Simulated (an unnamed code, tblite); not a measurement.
Forces on Mo(NCO)4 (MoC4N4O4) at its PBE-D4/def2-SVP geometry. Total charge 0; singlet.

In the def2 sets Mo takes a core potential; there is no spin–orbit coupling. The xTB rows come from tblite. The restricted singlet is unstable towards broken spin symmetry in Hartree–Fock (as tested in another run); at r2SCAN-D4/def2-TZVP this wasn't settled. At r2SCAN-D4/def2-TZVP an occupied level lies above an empty one. The order of the spin states hangs on the level: the triplet lies 0.88 eV below the singlet at PBE0-D4/def2-TZVP, but 0.25 eV above it at GFN1-xTB.

GFN1-xTB (tblite), largest force 2.14 eV/Å:

```xyz
13
positions Å, forces eV/Å
Mo   -0.001   -0.001    0.000   -0.001   -0.001   -0.001
N     1.102    1.452   -0.574    1.351    1.490   -0.412
C     1.818    2.378   -0.928   -0.129   -0.217    0.111
O     2.517    3.270   -1.262   -1.271   -1.613    0.598
N    -0.556    0.561    1.741   -0.728    0.809    1.740
C    -0.920    0.935    2.846    0.057   -0.051   -0.266
O    -1.277    1.305    3.911    0.651   -0.675   -1.922
N    -1.652   -0.491   -0.830   -1.785   -0.724   -0.699
C    -2.711   -0.818   -1.348    0.232    0.039    0.146
O    -3.735   -1.141   -1.842    1.854    0.593    0.887
N     1.105   -1.524   -0.337    1.165   -1.564   -0.628
C     1.813   -2.494   -0.571   -0.161    0.225    0.008
O     2.496   -3.430   -0.807   -1.235    1.690    0.437
```

GFN2-xTB (tblite), largest force 2.29 eV/Å:

```
Mo -0.001 -0.002 -0.001
N 1.221 1.352 -0.376
C 0.173 0.114 0.022
O -1.380 -1.718 0.617
N -0.657 0.730 1.579
C -0.107 0.132 0.121
O 0.712 -0.746 -2.042
N -1.617 -0.653 -0.637
C -0.167 -0.125 -0.008
O 1.986 0.657 0.927
N 1.056 -1.419 -0.565
C 0.100 -0.123 -0.136
O -1.320 1.801 0.498
```

r2SCAN-D4/def2-TZVP (unnamed code), largest force 1.36 eV/Å:

```
Mo 0.000 0.000 0.000
N 0.814 1.021 -0.373
C -0.106 -0.147 0.060
O -0.742 -0.948 0.357
N -0.419 0.436 1.215
C 0.052 -0.054 -0.176
O 0.379 -0.391 -1.131
N -1.175 -0.383 -0.554
C 0.165 0.045 0.087
O 1.088 0.343 0.525
N 0.782 -1.068 -0.288
C -0.112 0.153 0.029
O -0.725 0.993 0.250
```

Wall times with 13 atoms in the input: r2SCAN-D4/def2-TZVP single point in the unnamed code, 13 s on 4 threads, on Intel Xeon Platinum 8259CL. Time covers all that its run computed. The hosts were shared with other jobs. The unnamed code was a development build.
